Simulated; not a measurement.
Ideal-gas functions of `Cl[C]1=[CH][GeH2][AlH]1` at 500 K and 1 bar, from a frequency run at PBE0-D4/def2-TZVP.

Molar mass 163.1 g/mol, point group Cs (symmetry number 1), electronic degeneracy 1, moments of inertia 106.61, 502.464, 602.839 u Å². Harmonic wavenumbers (cm⁻¹, unscaled): 108, 218, 254, 271, 335, 390, 473, 474, 548, 602, 640, 687, 876, 886, 901, 1177, 1523, 1933, 2123, 2124, 3134.

Use S(trans) = R[1.5 ln M + 2.5 ln T − 1.1517]; rotational temperatures θ = 24.2544 K / I; S(rot) = R[ln(√π/σ · √(T³/θAθBθC)) + 1.5]; for each mode x = 1.438777 ν̃/T, S = R[x/(eˣ − 1) − ln(1 − e⁻ˣ)] and H = RT x/(eˣ − 1); 1 cm⁻¹ = 0.0119627 kJ/mol; R = 8.31446 J/(mol·K).

**Question.** By hand: the entropy, in J/(mol·K).

**Answer.** Translation 183.1. Rotation: θ = 0.2275, 0.0483, 0.0402 K, giving 126.9. Vibration, mode by mode: 18.06, 12.33, 11.10, 10.59, 8.93, 7.78, 6.36, 6.35, 5.34, 4.71, 4.32, 3.88, 2.53, 2.47, 2.39, 1.27, 0.57, 0.21, 0.13, 0.13, 0.01, in all 109.5. Electronic 0.0. Sum 419.5 J/(mol·K).

**Question.** By hand: H − E and G − E in kJ/mol, counted from the electronic energy.

**Answer.** Zero-point energy ½ × 19677 × 0.0119627 = 117.7; thermal vibration 30.4; translation, rotation and pV give 4 RT = 16.6. H − E = 164.7 kJ/mol, and G − E = 164.7 − 500 × 419.5/1000 = -45.1 kJ/mol.

Vibration gives 26 % of the entropy, 18.1 J/(mol·K) of it from the mode under 150 cm⁻¹: soft modes count most, and the harmonic formula is weakest for them.

Wall times of runs on this molecule (9 atoms): PBE0-D4/def2-TZVP relaxation, 35 s; PBE0-D4/def2-TZVP vibrational analysis, 2.6 min. They ran on 4 threads of Arm Neoverse V2. The hosts were shared, and the program was a development build.
